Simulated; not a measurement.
Starting geometry of a relaxation: CH3F, start shape: seesaw, trans H/H.

```xyz
5

C     -0.0852    -0.2422     0.0000
H     -0.0852    -0.2422     1.1249
H     -0.0852    -0.2422    -1.1249
H      1.0398    -0.2422     0.0000
F     -0.7843     0.9687     0.0000
```
Charge 0, spin multiplicity 1.

Question: Describe the outcome of relaxing it with B3LYP (VWN5)-D3(BJ)/def2-TZVP, restricted.

Answer: After 8 energy evaluations the energy has fallen by 69.8 kcal/mol and the intended bonds are there, in a shape that is tetrahedral. The end point (C3v): minimum.

Final geometry:
```xyz
5

C      0.0301    -0.0595     0.0000
H     -0.2721    -0.6067     0.8945
H     -0.2721    -0.6067    -0.8945
H      1.1107     0.0921     0.0000
F     -0.5967     1.1807     0.0000
```

Bonds are judged by distance (1.2 times the sum of covalent radii, 1.32 for bridging hydrogen, 1.5 where pieces are held stiffly; atoms across a flat four-ring of two O, N, S or halogen bridges, and doubly bridged s-block atoms, are not joined).
